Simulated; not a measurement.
Reactions of CH8BNSi (`BN[SiH2]C`).

Gas-phase electronic energies from the program, PBE0-D4/def2-TZVP geometries. CCSD(T)/CBS is the MP2 limit (def2-TZVPP, def2-QZVPP) plus CCSD(T) − MP2 in def2-TZVPP, frozen cores. This one scheme is used for every species. Functionals use def2-TZVPP. For As, Ga outer-core shells are correlated without core-valence functions, which leaves a few kJ/mol of doubt a bond. Scalar relativity is left out up to krypton. Each species was taken in one conformer, which may not be the lowest.

```json
{"reaction": "`BN[SiH2]C` + `BNCC=C` → `BN[SiH2]C=C` + `BNCC`", "PBE0-D4 (kJ/mol)": "10", "MP2/CBS(def2) (kJ/mol)": "9", "CCSD/CBS(def2) (kJ/mol)": "8", "CCSD(T)/CBS(def2) (kJ/mol)": "8"}
{"reaction": "`BN[SiH2]C` + `F[SiH2]OP` → `C[SiH2]OP` + `BN[SiH2]F`", "PBE0-D4 (kJ/mol)": "2", "MP2/CBS(def2) (kJ/mol)": "2", "CCSD/CBS(def2) (kJ/mol)": "2", "CCSD(T)/CBS(def2) (kJ/mol)": "2"}
{"reaction": "`BN[SiH2]C` + `BCOC` → `B[SiH2]C` + `BNCOC`", "PBE0-D4 (kJ/mol)": "107", "MP2/CBS(def2) (kJ/mol)": "125", "CCSD/CBS(def2) (kJ/mol)": "117", "CCSD(T)/CBS(def2) (kJ/mol)": "115"}
{"reaction": "`BN[SiH2]C` + `[SiH3][GaH][SH]` → `B[S][GaH][SiH3]` + `C[SiH2]N`", "PBE0-D4 (kJ/mol)": "57", "MP2/CBS(def2) (kJ/mol)": "56", "CCSD/CBS(def2) (kJ/mol)": "61", "CCSD(T)/CBS(def2) (kJ/mol)": "59"}
{"reaction": "`BN[SiH2]C` + `N[SiH](O)Cl` → `BN[SiH2]Cl` + `C[SiH](N)O`", "PBE0-D4 (kJ/mol)": "9", "MP2/CBS(def2) (kJ/mol)": "8", "CCSD/CBS(def2) (kJ/mol)": "8", "CCSD(T)/CBS(def2) (kJ/mol)": "8"}
{"reaction": "`BN[SiH2]C` + `C[CH2][Al]([CH3])[OH]` → `C[SiH2][Al]([CH3])[OH]` + `BNCC`", "PBE0-D4 (kJ/mol)": "77", "MP2/CBS(def2) (kJ/mol)": "105", "CCSD/CBS(def2) (kJ/mol)": "95", "CCSD(T)/CBS(def2) (kJ/mol)": "93"}
{"reaction": "`BN[SiH2]C` + `O[AsH][SiH3]` → `C[SiH2][AsH]O` + `BN[SiH3]`", "PBE0-D4 (kJ/mol)": "2", "MP2/CBS(def2) (kJ/mol)": "0", "CCSD/CBS(def2) (kJ/mol)": "2", "CCSD(T)/CBS(def2) (kJ/mol)": "2"}
{"reaction": "`BN[SiH2]C` + `C=C` → `BN[SiH2]C=C` + CH₄", "PBE0-D4 (kJ/mol)": "-9", "MP2/CBS(def2) (kJ/mol)": "-11", "CCSD/CBS(def2) (kJ/mol)": "-7", "CCSD(T)/CBS(def2) (kJ/mol)": "-9"}
{"reaction": "`BN[SiH2]C` + `FCS` → `BN[SiH2]F` + `CCS`", "PBE0-D4 (kJ/mol)": "-176", "MP2/CBS(def2) (kJ/mol)": "-202", "CCSD/CBS(def2) (kJ/mol)": "-195", "CCSD(T)/CBS(def2) (kJ/mol)": "-193"}
{"reaction": "`BN[SiH2]C` + `N=CO` → `BN=CO` + `C[SiH2]N`", "PBE0-D4 (kJ/mol)": "30", "MP2/CBS(def2) (kJ/mol)": "37", "CCSD/CBS(def2) (kJ/mol)": "40", "CCSD(T)/CBS(def2) (kJ/mol)": "39"}
```

Largest T1 diagnostic: 0.015, for `BN=CO`.

Wall-clock times of runs on species here (5 to 14 atoms): PBE0-D4/def2-TZVPP single point (27 runs), 0.25 to 6 s each on 2 to 4 threads; MP2/def2-QZVPP single point (23 runs), 6 to 43 s each on 2 to 4 threads, plus one NVIDIA H100 GPU for one of the runs; PBE0-D4/def2-TZVP relaxation (27 runs), 0.85 to 90 s each on 2 to 4 threads, plus one NVIDIA H100 GPU for one of the runs; PBE0-D4/def2-TZVP vibrational analysis (24 runs), 1.7 s to 5 min each on 2 to 4 threads, plus one NVIDIA H100 GPU for one of the runs. They ran on various AMD EPYC, Arm Neoverse and Intel Xeon processors (where recorded). Some hosts and some GPUs were shared with other jobs. The program was a development build.
